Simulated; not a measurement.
A set of 12 reactions (ligand exchange), with CCSD(T)/CBS values in kJ/mol:

```csv
reaction,ΔE
`N[SiH2][SbH2]` + H₂S → `N[SiH2]S` + `[SbH3]`,-32.4
`[AlH2][I]` + `[SiH3][SeH]` → `[AlH2][Se][SiH3]` + HI,25.2
`COB(O)O[SiH3]` + `CN[SiH3]` → `CN([SiH3])[SiH3]` + `COB(O)O`,21.5
`CO[SiH2][AlH][CH3]` + `CBN` → `CB[NH][AlH][CH3]` + `CO[SiH3]`,-91.7
`[SiH3][Se]BCl` + CH₃OH → `COBCl` + `[SiH3][SeH]`,-69.9
`[NH2][GeH2][NH][GeH2][NH2]` + `FCS` → `[NH2][GeH2][S]CF` + `[NH2][GeH2][NH2]`,-29.2
`CCB(C)O` + `OCF` → `CB(O)OCF` + `CC`,-127.9
`[NH2][Al]([F])[NH][SiH3]` + HBr → `[NH2][Al]([F])[Br]` + `N[SiH3]`,-60.0
`C[O][AlH2]` + `N[SiH2]F` → `F[SiH2][NH][AlH2]` + CH₃OH,31.5
`NCC[SiH2]F` + `BO` → `BO[SiH2]F` + `CCN`,-103.3
`[CH3][AlH][O][SiH2][SiH3]` + `[SiH3]S` → `[CH3][AlH][S][SiH3]` + `O[SiH2][SiH3]`,38.1
`N[SiH2][SbH2]` + `[OH][GeH3]` → `N[SiH2][O][GeH3]` + `[SbH3]`,-92.4
```

Computed with an electronic-structure code on PBE0-D4/def2-TZVP structures; ΔE is electronic, products minus reactants. CCSD(T)/CBS is the MP2 limit (def2-TZVPP, def2-QZVPP) plus CCSD(T) − MP2 in def2-TZVPP, frozen cores. This one scheme is used for every species. Functionals use def2-TZVPP. B3LYP here is the variant with VWN-RPA as its local correlation; programs differ in this. Elements past krypton have def2 core potentials. For Br, Ge, I, Sb, Se outer-core shells are correlated without core-valence functions, which leaves a few kJ/mol of doubt a bond. Scalar relativity is left out up to krypton. Each species was taken in one conformer, which may not be the lowest.

(1) Give the mean, mean absolute and largest difference (level minus CCSD(T)/CBS, kJ/mol) for: PBE-D4, r2SCAN-D4, ωB97M-V, B2PLYP, r2SCAN, PBE0, B3LYP, MP2/def2-TZVPP, CCSD/def2-TZVPP, HF/def2-QZVPP, MP2/def2-QZVPP, SCS-MP2/def2-QZVPP, HF/CBS(def2), CCSD/CBS(def2). (An estimate is asked.)

The largest T1 diagnostic in the set is 0.014, for `[SbH3]` (customary mark 0.02).

CCSD(T)/CBS is a level of theory with its own doubt, and the functionals carry their triple-zeta basis error, so these figures describe this set and don't rank the functionals.

Answers

(1) Computed: 
```json
{"level": "PBE-D4", "mean": "3.3", "mean absolute": "8.0", "largest": "23.5"}
{"level": "r2SCAN-D4", "mean": "-1.0", "mean absolute": "3.3", "largest": "-8.3"}
{"level": "ωB97M-V", "mean": "-1.7", "mean absolute": "3.0", "largest": "-9.0"}
{"level": "B2PLYP", "mean": "-1.6", "mean absolute": "4.7", "largest": "-9.0"}
{"level": "r2SCAN", "mean": "-1.2", "mean absolute": "3.5", "largest": "-9.2"}
{"level": "PBE0", "mean": "1.0", "mean absolute": "5.7", "largest": "17.0"}
{"level": "B3LYP", "mean": "-1.0", "mean absolute": "6.0", "largest": "-13.6"}
{"level": "MP2/def2-TZVPP", "mean": "-1.5", "mean absolute": "2.5", "largest": "-10.6"}
{"level": "CCSD/def2-TZVPP", "mean": "-1.3", "mean absolute": "3.9", "largest": "-10.7"}
{"level": "HF/def2-QZVPP", "mean": "-6.4", "mean absolute": "15.3", "largest": "-28.0"}
{"level": "MP2/def2-QZVPP", "mean": "-1.0", "mean absolute": "2.2", "largest": "-10.6"}
{"level": "SCS-MP2/def2-QZVPP", "mean": "-1.6", "mean absolute": "3.7", "largest": "-11.1"}
{"level": "HF/CBS(def2)", "mean": "-6.4", "mean absolute": "15.4", "largest": "-28.2"}
{"level": "CCSD/CBS(def2)", "mean": "-0.4", "mean absolute": "1.9", "largest": "-3.3"}
```

Wall times of runs on species here (2 to 14 atoms): PBE-D4/def2-TZVPP single point (44 runs), 0.2 to 9.5 s each on 2 to 4 threads, plus one NVIDIA H100 GPU for 2 of the runs; r2SCAN-D4/def2-TZVPP single point (44 runs), 0.45 to 8.5 s each on 2 to 4 threads, plus one NVIDIA H100 GPU for 2 of the runs; wB97M-V/def2-TZVPP single point (44 runs), 0.7 to 23 s each on 2 to 4 threads, plus one NVIDIA H100 GPU for 2 of the runs; MP2/def2-QZVPP single point (34 runs), 3.4 to 41 s each on 2 to 4 threads, plus one NVIDIA H100 GPU for 3 of the runs; PBE0-D4/def2-TZVP relaxation (44 runs), 0.6 s to 2.1 min each on 2 to 4 threads, plus one NVIDIA H100 GPU for 3 of the runs; PBE0-D4/def2-TZVP vibrational analysis (35 runs), 2.9 s to 3.7 min each on 2 to 4 threads. They ran on various AMD EPYC, Arm Neoverse and Intel Xeon processors (where recorded). Some hosts and some GPUs were shared, and the program was a development build.
